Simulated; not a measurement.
Results of a calculation; reference values are marked as such.
Ba V, configuration [Kr] 4d10 5s1 5p4 4f1 (not the ground configuration). Level of theory: scalar-relativistic Kohn-Sham, PBE, spin-polarised, spherical densities, point nucleus; open shells are filled with parallel spins first (spin-orbit coupling, left out, can overturn this in heavy ions) (a radial shooting solver on a logarithmic mesh with Libxc functionals).

Unscreened Slater integrals over Kohn-Sham orbitals (cm^-1). They are taken over the spin-up orbitals. Empty in this configuration: 5d.

| integral | value |
|---|---|
| F0(4f,4f) | 160170 |
| F2(4f,4f) | 73423 |
| F4(4f,4f) | 45500 |
| F6(4f,4f) | 32570 |
| F0(4f,5p) | 124510 |
| F2(4f,5p) | 51671 |
| G2(4f,5p) | 34243 |
| G4(4f,5p) | 25434 |
| F0(4f,5s) | 135220 |
| G3(4f,5s) | 35230 |
| F0(4f,4d) | 192070 |
| F2(4f,4d) | 86794 |
| F4(4f,4d) | 54117 |
| G1(4f,4d) | 101910 |
| G3(4f,4d) | 62421 |
| G5(4f,4d) | 43706 |
| F0(4f,5d) | 102960 |
| F2(4f,5d) | 36184 |
| F4(4f,5d) | 20328 |
| G1(4f,5d) | 23675 |
| G3(4f,5d) | 18273 |
| G5(4f,5d) | 13767 |
| F0(5p,5p) | 110540 |
| F2(5p,5p) | 60453 |
| F0(5p,5s) | 116690 |
| G1(5p,5s) | 79149 |
| F0(5p,4d) | 136490 |
| F2(5p,4d) | 40924 |
| G1(5p,4d) | 12353 |
| G3(5p,4d) | 11922 |
| F0(5p,5d) | 95420 |
| F2(5p,5d) | 48633 |
| G1(5p,5d) | 57347 |
| G3(5p,5d) | 36171 |
| F0(5s,5s) | 124430 |
| F0(5s,4d) | 150850 |
| G2(5s,4d) | 18023 |
| F0(5s,5d) | 98809 |
| G2(5s,5d) | 37880 |
| F0(4d,4d) | 246060 |
| F2(4d,4d) | 125140 |
| F4(4d,4d) | 83475 |
| F0(4d,5d) | 109860 |
| F2(4d,5d) | 25346 |
| F4(4d,5d) | 11339 |
| G0(4d,5d) | 6167.5 |
| G2(4d,5d) | 7456.4 |
| G4(4d,5d) | 6146.5 |
| F0(5d,5d) | 85969 |
| F2(5d,5d) | 46298 |
| F4(5d,5d) | 31409 |

Derived for the open shells (J is the average intra-shell exchange parameter used in DFT+U). 5p: J = F2/5 = 12090 cm^-1. 4f: F4/F2 = 0.620, F6/F2 = 0.444, J = (286 F2 + 195 F4 + 250 F6)/6435 = 5907 cm^-1.

The calculation behind this took 0.34 s of wall time on one thread (processor not recorded).
